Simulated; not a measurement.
Born–Oppenheimer molecular dynamics of Cl₃FH₂OSi (8 atoms, charge 0, multiplicity 1). It starts at the highest image of a converged band, a first-order saddle point between two minima.

Level of theory: RKS B3LYP-D4/def2-SVP.

```yaml
ensemble: NVE (velocity Verlet)
time_step: 0.5 fs
steps_asked: 190
starting_velocities_drawn_for: 300 K
seed: 8924
```

First frame:

```xyz
8
Properties=species:S:1:pos:R:3
Si -0.378 0.396 -0.165
F -0.923 -1.305 0.519
Cl -1.171 -0.149 -1.991
Cl -1.596 1.335 1.196
Cl 0.843 2.003 -0.791
H 0.275 -1.353 0.643
O 1.036 -0.491 0.497
H 1.915 -0.435 0.093
```

Problem. What does the run give?

Solution. All steps were run.

```
steps done                                               : 190
time covered                                             : 95 fs
mean temperature over the second half                    : 975 K
spread of the potential energy over the second half      : 15.5 meV per atom
mean potential energy of the second half above the start : -65.4 meV per atom
```

The conserved energy stayed within 0.09 meV per atom of its start (net change -0.036 meV per atom), so the integration is sound. The kinetic energy rose, since the run started high on the potential surface and went downhill. It ends in pieces (Cl3HOSi + FH), so much of that is their flight and rotation, not heat. A run of 0.095 ps of so small a system gives no equilibrium averages. The orbitals stay closed-shell, which can raise the energy where a bond breaks towards radicals; this wasn't checked here.

Problem. What happens to the structure?

Solution. Between its relaxed ends the band would form Si1–O7, F2–H6 and break Si1–F2, H6–O7. These pairs go: Si1–O7 1.80 → 1.70 Å, F2–H6 1.21 → 0.95 Å, Si1–F2 1.91 → 3.86 Å, H6–O7 1.16 → 2.15 Å. In the last frame they stand as after the step (other bonds may differ from the relaxed reactants and products). It ends as Cl3HOSi + FH. Pairs count as bonded within 1.25 times the sum of covalent radii (0.12 Å more for H–H). This is one draw of velocities; another would differ in detail.

Problem. How do temperature and energy run in time?

Solution. 
```csv
time (fs),T (K),potential energy less start (eV),conserved less start (meV/atom)
0.0,300,0.000,0.00
3.0,262,0.030,0.03
6.0,209,0.071,0.03
9.0,205,0.074,0.02
12.0,236,0.050,0.02
15.0,333,-0.025,0.01
18.0,419,-0.092,0.02
21.0,533,-0.181,-0.03
24.0,571,-0.210,0.06
27.0,622,-0.250,-0.01
30.0,642,-0.266,-0.03
33.0,632,-0.257,0.08
36.0,705,-0.314,0.01
39.0,799,-0.388,-0.06
42.0,827,-0.408,0.05
45.0,866,-0.439,0.03
48.0,921,-0.482,-0.08
51.0,927,-0.486,0.01
54.0,954,-0.507,0.07
57.0,1068,-0.596,-0.07
60.0,1143,-0.655,-0.06
63.0,1150,-0.659,0.06
66.0,1177,-0.680,-0.02
69.0,1150,-0.660,-0.07
72.0,1079,-0.604,0.04
75.0,1070,-0.597,0.05
78.0,1057,-0.588,-0.05
81.0,966,-0.517,-0.01
84.0,838,-0.416,0.08
87.0,759,-0.356,0.00
90.0,716,-0.323,-0.04
93.0,679,-0.293,0.04
```

Time of the run: 9.1 min on 2 threads of Intel(R) Xeon(R) Platinum 8488C (Sapphire Rapids), with other jobs on the host, peak memory 0.3 GiB.
